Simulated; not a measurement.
Correlation energies from several functionals, in hartree. Species: Br2+ [Ar] 3d10 4s2 4p3; Rf2+ [Rn] 5f14 7s2; Am [Rn] 5f7 7s2. Calculated with a radial shooting solver on a logarithmic mesh with Libxc functionals: non-relativistic Kohn-Sham, r2SCAN, spin-polarised, spherical densities, point nucleus; meta-GGA in the generalised Kohn-Sham scheme. Every spin shell is full or empty, so the densities are truly spherical. Functionals are evaluated on that one density, not self-consistently.

| functional | Br2+ | Rf2+ | Am |
|---|---|---|---|
| PW92 | -3.0379 | -11.119 | -10.015 |
| VWN5 | -3.0525 | -11.162 | -10.055 |
| PZ | -3.0319 | -11.134 | -10.019 |
| Wigner | -1.6903 | -5.5503 | -5.0404 |
| PBE | -1.6104 | -6.6952 | -5.9737 |
| LYP | -1.6038 | -5.7068 | -5.1551 |
| AM05 | -2.8086 | -10.537 | -9.4698 |
| TPSS | -1.6137 | -6.6928 | -5.9714 |
| Tao-Mo | -1.5390 | -6.5774 | -5.8567 |

Run times: 3 timed runs behind this needed 0.16 to 0.88 s of wall time each, on one thread (processor not recorded).
